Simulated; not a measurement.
`[CH3][Ge]([CH3])([CH3])[CH3]` + `B1C[SiH2]1` → `[CH3][GeH]([CH3])[CH3]` + `CC1B[SiH2]1`  (redistribution)

Program: an electronic-structure code. Geometries: PBE0-D4/def2-TZVP. ΔE: electronic, gas phase. CBS: MP2 limit from def2 TZ/QZ plus the TZ coupled-cluster correction, frozen cores. DFT in def2-TZVPP. For Ge outer-core shells are correlated without core-valence functions, which leaves a few kJ/mol of doubt a bond. Scalar relativity is left out up to krypton.

```
                       species  ωB97X-V energy (Eh)
`[CH3][Ge]([CH3])([CH3])[CH3]`          -2236.51170
                  `B1C[SiH2]1`           -355.34261
      `[CH3][GeH]([CH3])[CH3]`          -2197.18231
                 `CC1B[SiH2]1`           -394.65979
```

Work out ΔE.

ΔE = (-2197.18231) + (-394.65979) − (-2236.51170) − (-355.34261) = 0.01221 Eh = +32.1 kJ/mol. CCSD(T)/CBS gives +32.6 kJ/mol.

Largest T1 diagnostic among the species: 0.014.

From BLYP to BHLYP (50 % exact exchange), in def2-TZVPP and without D4, ΔE moves by +3.8 kJ/mol. Leaving LDA and LC-ωPBE aside and taking each functional with its dispersion term where it has one, the values, not all of them listed here, spread over 6.8 kJ/mol, from B97M-V to ωB97M-V. In def2-TZVPP, CCSD(T) changes the Hartree–Fock value by +4.5 kJ/mol (the triples alone add −0.6 kJ/mol) and MP2 changes it by +5.9 kJ/mol.

Wall times of runs on species here (8 to 17 atoms): LC-wPBE/def2-TZVPP single point (4 runs), 1.8 to 4.2 s each on 2 to 4 threads, plus one NVIDIA H100 GPU for one of the runs; PBE0-D4/def2-TZVP vibrational analysis (3 runs), 48 s to 3.4 min each on 2 to 4 threads. They ran on various AMD EPYC, Arm Neoverse and Intel Xeon processors. The hosts and some GPUs were shared, and the program was a development build.
